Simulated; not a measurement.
Reaction (formal exchange of groups at a C–C bond): `CCC#CCCCCC` + `CCCCCl` → `CCCCCCCCCl` + `CC#CCC`

Computed with an electronic-structure code on PBE0-D4/def2-TZVP structures; ΔE is electronic, products minus reactants. CCSD(T)/CBS adds triple-zeta CCSD(T) − MP2 to the extrapolated MP2 energy (def2 sets, frozen cores). DFT in def2-TZVPP. B3LYP here is the variant with VWN-RPA as its local correlation; programs differ in this. HSE06 is defined as in plane-wave codes. Each species was taken in one conformer, which may not be the lowest.

Problem. Is it downhill or uphill in electronic energy at CCSD(T)/CBS, and by how much? (Best estimate.)

Solution. Computed: Nearly level: ΔE = +2.5 kJ/mol.

Problem. What do these levels give: HSE06-D4, B3LYP, HSE06, RPA@PBE/def2-TZVPP, HF/def2-SVP, HF/def2-QZVPP? (Estimate.)

Solution. The calculation gave: HSE06-D4 2.7, B3LYP 1.4, HSE06 1.6, RPA@PBE/def2-TZVPP 2.8, HF/def2-SVP 2.7, HF/def2-QZVPP 0.8 kJ/mol.

Largest T1 diagnostic among the species: 0.010.

Leaving LDA and LC-ωPBE aside and taking each functional with its dispersion term where it has one, the values, not all of them listed here, spread over 1.4 kJ/mol, from r2SCAN0-D4 to BLYP-D4.

Wall-clock times of runs on species here: PBE0-D4/def2-TZVP vibrational analysis (2 runs), 2 to 2.7 min each. They ran on 4 threads of Intel Xeon 6975P-C or Intel Xeon Platinum 8488C. Shared hosts; development build.
